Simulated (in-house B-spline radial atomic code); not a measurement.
**RPA and G0W0 on BHandHLYP: neutral radium**

Configuration [Rn] 7s2, mean-field start BHandHLYP. Computed with an all-electron radial atomic-structure program (B-spline basis): all electrons, scalar-relativistic (spin-free one-electron X2C), finite nucleus, each spin shell either full or empty, empty states to l = 9 with an (l + 1/2)⁻⁴ tail; G0W0 by contour deformation at full frequency.

Without the two-electron picture change, the correlation of inner shells comes somewhat too large for so heavy an element.

Command:
```bash
python run_gw.py task.json out
```
Settings (radii: box in bohr, nucleus in fm):
```
Z                        88
electrons                88
configuration            [Rn] 7s2
hamiltonian              x2c
method                   bhandhlyp
lmax                     9
rms_radius               5.7211
spin_polarised           False
box_radius               40
intervals                72
ion_configuration        [Rn] 7s1
```

Time taken, with all properties: 32 s on 1 thread of Arm Neoverse N1, on a shared host.

Energies (hartree):

```csv
term,value
mean-field total,-24981.17184
Hartree-Fock functional on these orbitals,-24974.63173
direct second order,-8.5613
second-order exchange,2.1161
SOSEX correction,2.0044
```

(1) What is the RPA correlation energy, and what remains with SOSEX?

Quasi-particle levels (eV):

```tsv
level	occupied	mean field	Σx - vxc	Σc	QP weight	G0W0
7s	yes	-4.071	-0.30	?	?	?
```

G0W0 = mean field + (Σx - vxc) + Σc, with Σc (partial-wave tail included) taken at the quasi-particle energy. Only the outer levels were computed. Levels of low weight are left out.

(2) Where does G0W0 put 7s?

(3) What does it cost to remove one electron (to [Rn] 7s1) by differences of total energies, each species on its own start (correlation terms add to the Hartree-Fock functional)?

Answers

(1) RPA gives -7.6073 hartree (-2.35 eV per electron); RPA + SOSEX gives -5.6029, and the second-order doubles -6.4452 hartree (no singles). SOSEX takes back 26 % of the RPA value.

(2) At -5.411 eV, with Σc = -1.04 eV and a quasi-particle weight of 0.898. The tabulated removal energy is 5.278 eV (NIST, measured); the calculation leaves out spin-orbit coupling, Breit and QED terms, and what these don't explain is the method's own error.

(3) BHandHLYP 5.117 eV, Hartree-Fock functional 4.317 eV, + RPA 5.367 eV, + RPA + SOSEX 5.127 eV, + second order 5.631 eV. Tabulated: 5.278 eV (NIST, measured); the calculation leaves out spin-orbit coupling, Breit and QED terms, and what these don't explain is the method's own error.
